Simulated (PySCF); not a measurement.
# Ionisation energy of Es⁹¹⁺ by level of theory

Es⁹¹⁺ [He] 2s2 2p4 [2p1/2^2 2p3/2^2, M_J = 2] → Es⁹²⁺ [He] 2s2 2p3 [2p1/2^2 2p3/2^1, M_J = 3/2], as a difference of total energies. All numbers are calculated (PySCF 2.14, the two-component X2C-1e Hamiltonian, in an uncontracted even-tempered set (16 s from 96 bohr⁻², ratio 2.4; 14 p from 120 bohr⁻², ratio 2.4; 5 d from 410 bohr⁻², ratio 2.6; 4 f from 620 bohr⁻², ratio 2.6)). Correlated levels: nothing frozen; the 26 highest virtual spinors dropped. "Screened" scales the spin-orbit matrix elements by Boettger's factors to mimic the two-electron term; Breit and QED terms are absent.

```json
{"method": "GHF (spin-free)", "ionisation energy (eV)": "32084.6"}
{"method": "GMP2 (spin-free)", "ionisation energy (eV)": "32086.6"}
{"method": "GHF (screened spin-orbit)", "ionisation energy (eV)": "30691.1"}
{"method": "GMP2 (screened spin-orbit)", "ionisation energy (eV)": "30692.0"}
```

For this ion Breit and QED terms and the two-electron picture change, all absent here, outweigh the correlation shift from GHF to GMP2.

The spin-free rows relax to the high-spin LS determinant and lack the spin-orbit shift.

The labels give the starting determinants; with spin-orbit coupling the two ends relaxed to ⟨J²⟩ = 6.00, ⟨L²⟩ = 3.39, ⟨S²⟩ = 1.41 and ⟨J²⟩ = 3.75, ⟨L²⟩ = 2.68, ⟨S²⟩ = 1.46.

For comparison: 30700 ± 300 eV (theoretical estimate listed by NIST; NIST Atomic Spectra Database, ionization energies).
